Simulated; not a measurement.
All-electron atom: the uranium ion U3+ in [Hg] 5f3 6p4 7p2 (not the ground configuration). Calculated with a radial shooting solver on a logarithmic mesh with Libxc functionals: scalar-relativistic Kohn-Sham, LDA (Slater exchange, Perdew-Wang correlation), spin-polarised, spherical densities, finite nucleus; open shells are filled with parallel spins first (spin-orbit coupling, left out, can overturn this in heavy ions); Fermi nuclear charge, rms radius 5.8571 fm.

Normalised radial functions P(r) = r R(r), r in bohr:

| r | 6s up | 6p down | 7p up |
|---|---|---|---|
| 0.002634 | 0.1147 | 0.0106 | 0.0051 |
| 0.003628 | 0.1278 | 0.0174 | 0.0083 |
| 0.004956 | 0.1340 | 0.0278 | 0.0133 |
| 0.00677 | 0.1276 | 0.0438 | 0.0210 |
| 0.009324 | 0.1003 | 0.0677 | 0.0324 |
| 0.01274 | 0.0466 | 0.0989 | 0.0473 |
| 0.01754 | -0.0368 | 0.1360 | 0.0650 |
| 0.02396 | -0.1302 | 0.1663 | 0.0795 |
| 0.033 | -0.1965 | 0.1683 | 0.0805 |
| 0.04509 | -0.1710 | 0.1119 | 0.0534 |
| 0.06159 | -0.0186 | -0.0173 | -0.0084 |
| 0.08482 | 0.2020 | -0.1788 | -0.0856 |
| 0.1159 | 0.2743 | -0.2334 | -0.1114 |
| 0.1596 | 0.0241 | -0.0552 | -0.0257 |
| 0.218 | -0.3366 | 0.2456 | 0.1180 |
| 0.3002 | -0.2853 | 0.3011 | 0.1421 |
| 0.4102 | 0.2631 | -0.0822 | -0.0442 |
| 0.5603 | 0.5681 | -0.4768 | -0.2268 |
| 0.7717 | 0.0257 | -0.2738 | -0.1067 |
| 1.054 | -0.7847 | 0.4150 | 0.2294 |
| 1.452 | -0.9954 | 0.8933 | 0.3521 |
| 1.983 | -0.5971 | 0.7747 | 0.0170 |
| 2.731 | -0.1804 | 0.3632 | -0.4851 |
| 3.731 | -0.0268 | 0.0927 | -0.6339 |
| 5.098 | -0.0015 | 0.0110 | -0.3713 |
| 7.02 | 0.0000 | 0.0004 | -0.0929 |
| 9.591 | 0.0000 | 0.0000 | -0.0091 |

6s up: eigenvalue -81.947 eV, 5 radial nodes at r = 0.0154, 0.0633, 0.163, 0.358, 0.779 bohr, <r> = 1.44 bohr, 90 % of the charge inside 2.03 bohr. 6p down: eigenvalue -52.621 eV, 4 radial nodes at r = 0.0595, 0.169, 0.390, 0.882 bohr, <r> = 1.73 bohr, 90 % of the charge inside 2.46 bohr. 7p up: eigenvalue -20.513 eV, 5 radial nodes at r = 0.0595, 0.169, 0.387, 0.856, 2.00 bohr, <r> = 3.67 bohr, 90 % of the charge inside 5.11 bohr.

Timing: the calculation behind this took 0.44 s (wall time) on one thread (processor not recorded).
